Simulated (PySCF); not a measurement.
# Inner-shell spinors of the heavy atoms in SMILES FB[AsH2], AsBFH$_{3}$

Atom-mapped SMILES (the numbers label the heavy atoms): `[F:1][BH:2][AsH2:3]`. Hydrogens are named by the atom that carries them.

Method: core levels at PBE0/pcJ-1 (dyall-v2z on As), no solvent, finite nuclei, PBE0-D3(BJ)/def2-SVP geometry; PySCF 2.14.0.

Spinor energies are not binding energies: they lack relaxation and carry the functional's self-interaction error, while the splittings of deep shells compare well with spectra.

Problem. List the spinor energies −ε of As3 between 25 eV and 9 keV with their spin–orbit splittings (2c X2C, spin–orbit coupling included (SNSO)).

Solution. 
```tsv
shell	−ε (eV)	splitting (eV)
2s	1506.2	
2p1/2	1344.0	36.44
2p3/2	1307.6	
3s	198.29	
3p1/2	143.39	5.10
3p3/2	138.29	
3d3/2	44.38	0.73
3d5/2	43.66
```

Problem. What binding energies does ΔSCF with one localised hole give?

Solution. 
```tsv
atom	line	binding energy (eV)	−ε less binding energy (eV)	partner line (eV)
As3	3d5/2	48.64	-4.98	3d3/2 49.37
```

−ε falls short of the binding energy where the functional's self-interaction lifts the orbital by more than relaxation lowers the ion. The partner line adds the orbital splitting. Absolute values are off by a few eV, shifts between compounds are better.

Run time: the PySCF run behind this (6 atoms in its input) took 20 s of wall time on one thread of Arm Neoverse V1, with a peak memory of 0.77 GiB. The host was shared with other jobs, which can slow a run.
